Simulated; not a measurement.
Two isomers of C2H4FNSi: A = `F[SiH]1C=NC1`, B = `FC1=C[SiH2]N1`.

Gas-phase electronic energies from the program, PBE0-D4/def2-TZVP geometries. CBS: MP2 limit from def2 TZ/QZ plus the TZ coupled-cluster correction, frozen cores. Functionals use def2-TZVPP. Close contacts that the SMILES don't draw, and that count in the energies: N···Si 2.33 Å in `F[SiH]1C=NC1`.

(1) Which is lower in electronic energy at CCSD(T)/CBS, and by how much? (Best estimate.)

(2) Give E(B) − E(A) in kJ/mol with PBE-D4, CCSD(T)/def2-TZVPP, HF/def2-TZVPP, CCSD/def2-TZVPP, CCSD(T)/def2-SVP, BLYP-D4, B2PLYP. (Best estimate.)

(3) Does the order hold for the free energy at 298.15 K (harmonic terms from PBE0-D4)? (Best estimate.)

Largest T1 diagnostic: 0.013.

## Answers

(1) The calculation gave: A, by 117.1 kJ/mol.

(2) The program gave: PBE-D4 95.6, CCSD(T)/def2-TZVPP 115.8, HF/def2-TZVPP 111.0, CCSD/def2-TZVPP 116.1, CCSD(T)/def2-SVP 100.1, BLYP-D4 109.4, B2PLYP 111.8. None reverses the order clearly.

(3) The calculation gave: Yes: G(B) − G(A) = +113.3 kJ/mol.

From BLYP to BHLYP (50 % exact exchange), in def2-TZVPP and without D4, E(B) − E(A) moves by −3.0 kJ/mol. In def2-TZVPP, CCSD(T) changes the Hartree–Fock value by +4.9 kJ/mol (the triples alone add −0.3 kJ/mol) and MP2 changes it by +3.1 kJ/mol.

Wall times of runs on species here (9 atoms): BLYP-D4/def2-TZVPP single point (2 runs), 3 to 3.1 s each; PBE0-D4/def2-TZVPP single point (2 runs), 3.7 to 4 s each; PBE0-D4/def2-TZVP relaxation (2 runs), 37 to 39 s each; PBE0-D4/def2-TZVP vibrational analysis (2 runs), 3 min each. They ran on 2 threads of Arm Neoverse V1. The hosts were shared, so the times are rough. The program was a development build.
